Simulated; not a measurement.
The structure below was handed to an optimiser as a first guess. SiH(OH), start shape: linear.

```xyz
4

Si    -0.2198     0.0000     0.6288
H     -0.2198     0.0000     2.0388
O     -0.2198     0.0000    -1.1288
H      0.6593     0.0000    -1.5388
```
Charge 0, spin multiplicity 1.

Problem. Does this structure survive relaxation with PBE-D3(BJ)/def2-TZVP, restricted, and what comes out?

Solution. After 12 energy evaluations the energy has fallen by 91.2 kcal/mol and the intended bonds are there, in a shape that is bent, 98°. The end point (Cs): minimum.

Final geometry:
Bonds (Å): Si1–H2 1.562, Si1–O3 1.674, O3–H4 0.972; angles (°): H2–Si1–O3 97.7, Si1–O3–H4 117.7.

Bonds are judged by distance (1.2 times the sum of covalent radii, 1.32 for bridging hydrogen, 1.5 where pieces are held stiffly; atoms across a flat four-ring of two O, N, S or halogen bridges, and doubly bridged s-block atoms, are not joined).
